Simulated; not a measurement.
Input (r2SCAN0/def2-TZVPD):

Input:
```yaml
crystal:
  periodic: [false, false, false]
  atoms:
    - {symbol: Hg, position_ang: [-0.00000000, -0.00000000, -0.43084330]}
    - {symbol: Cl, position_ang: [0.00000000, 0.00000000, 2.02749787]}
basis:
  gaussian:
    orbitals: def2-TZVPD
hamiltonian:
  xc: {name: r2SCAN0}
magnetization: {spin_polarized: true, initial_magnetization: 1}
output: {forces: true}
```

Output:

```
Functional definition: r2SCAN0
integrals: 0.03 GiB planned
759 factors; their error is unknown
mean field: 0.39 GiB planned
mean field evaluation 1: about -16697.6386 eV, gradient 1.5e1 eV
mean field evaluation 2: about -16695.1775 eV, gradient 2.7e1 eV
mean field evaluation 4: about -16699.1384 eV, gradient 8.0e-1 eV
mean field evaluation 8: about -16699.1977 eV, gradient 4.2e-2 eV
mean field evaluation 16: about -16699.1977 eV, gradient 5.1e-5 eV
mean field -16699.19767734 eV, -613.6841955194 hartree, gradient 5.1e-5 eV, S^2 0.761089; 0 other end points of the search recorded, 0 dependent functions left out
the calculation of the forces begins
reference -16699.19769793 eV, -613.6841962762 hartree; 19, 18 occupied and 73, 74 virtual orbitals, 759 factors
Total energy: -16699.19769793 eV, -613.6841962762 hartree
Atom 0 at    -0.000000    -0.000000    -0.430843 Å, force    -0.000000     0.000000     0.532210 eV/Å
Atom 1 at     0.000000     0.000000     2.027498 Å, force    -0.000000    -0.000000    -0.532210 eV/Å
Dipole moment:    -0.000000     0.000000    -0.674388 e Å
```

The spin state was set by rule; other spins were not relaxed.
